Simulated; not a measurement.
The gradient vanishes at this geometry of Cl2H6Si3 (point group C2v).

```xyz
11

Si    -1.9451    -0.5233     0.3356
Si     2.0311    -0.2065     0.0404
Cl    -0.2592     1.0121    -2.4053
Cl    -0.1615     2.5552     0.5674
Si    -0.0842     0.7141    -0.3679
H     -3.1829     0.2213    -0.0102
H     -1.8699    -0.7267     1.8063
H     -1.9407    -1.8442    -0.3464
H      2.1348    -1.5195    -0.6490
H      3.0719     0.7196    -0.4746
H      2.2056    -0.4020     1.5037
```
Charge 0, spin multiplicity 1.

Task: Minimum or saddle, according to PBE0/def2-TZVP, restricted?

Result: Minimum. Modes (cm⁻¹): 82, 92, 97, 100, 116, 151, 171, 329, 429, 495, 501, 506, 546, 568, 583, 848, 876, 927, 931, 932, 934, 2219, 2222, 2234, 2236, 2241, 2242. Another start of this set ends 5.29 kJ/mol lower at this level ([SiH3][SiH2][SiH](Cl)Cl; C1).
